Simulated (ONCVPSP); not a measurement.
Hardness and transferability of assorted potentials

Generated with ld1.x 7.5 (TM, RRKJ, ultrasoft, PAW), atompaw 4.2 or ONCVPSP 4.0.1. The cutoff is in Ry: for ld1.x and atompaw files where the sum of valence levels is converged to 10 mRy in a Bessel basis, for ONCV files where the hardest occupied wave has 1 mHa per electron of residual kinetic energy. The error is the largest all-electron minus pseudo excitation energy over each file’s own four to seven test configurations (ionisations up to +4, promotions, holes and added fractions of an electron), all of which were solved. The labels leave out finer settings (local radius, basis sizes, second energies), which also bear on the numbers. Spin-polarised tests are not counted. The rows are a selection from randomly drawn settings: files with unsolved tests, undetermined cutoffs or missed reference levels are left out.

A true bound ghost makes a file unfit for plane-wave use even where its test errors are small: the radial tests pick states by their node count and pass the ghost by.

```tsv
element	potential	cutoff (Ry)	largest error (meV)	bound ghosts
B	ONCV, PBEsol, scalar-relativistic, rc 1.60/1.70/1.65 (spd), local smoothed, core correction yes, reference 2s1.5, qcut 3.7/4.9/6.6, projectors 1/1/2	28	-234	none
Xe	ONCV, LDA (Perdew-Wang 92), fully relativistic, rc 1.15/1.00/1.15 (spd), local smoothed, core correction yes, reference 4s2 4p6 4d10 5s2 5p5, qcut 10.9/11.3/15.5, projectors 3/2/1	134	-161	none
Dy	ONCV, PBE, scalar-relativistic, rc 2.15/2.50/2.85 (spd), local smoothed, core correction yes, reference 5s2 5p6 5d1.5 6s1.5, qcut 7.4/6.8/5, projectors 2/1/1	32	-221	none
W	ONCV, LDA (Perdew-Wang 92), scalar-relativistic, rc 1.50/2.00/2.60/2.80 (spdf), local smoothed, core correction yes, reference 5s2 5p6 5d4 6s1.75 6p0.25, qcut 7.4/8.7/6.5/3.7, projectors 2/2/2/2	45	-4.7	none
```

Task: Fill in the row for No: ONCV, PBE, scalar-relativistic, rc 1.90/1.55/1.20/1.15 (spdf), local smoothed, core correction no, reference 5d10 5f14 6s2 6p6 7s1, qcut 5.5/5/10.3/13.6, projectors 3/1/2/2.

Result: cutoff 150 Ry, largest error -275 meV, bound ghosts: s, p.

Task: Fill in the row for Er: ONCV, PBE, scalar-relativistic, rc 1.60/1.95/2.85/2.85 (spdf), local smoothed, core correction yes, reference 5s2 5p6 5d1 6s1.75 6p0.25, qcut 7.3/7.1/4.3/4.5, projectors 2/2/2/2.

Result: cutoff 39 Ry, largest error -25 meV, bound ghosts: none.

Task: Fill in the row for Ce: ONCV, LDA (Perdew-Zunger), scalar-relativistic, rc 3.80/1.70/3.55/1.55 (spdf), local smoothed, core correction yes, reference 4f1 5p6 5d1 6s2, qcut 1.4/5.6/4.5/11.2, projectors 2/2/2/1.

Result: cutoff 104 Ry, largest error +62 meV, bound ghosts: s.

Time and hardware: 7 timed runs behind this took 2.3 to 6.3 s of wall time each (median 5.2 s), on one thread (processor not recorded).
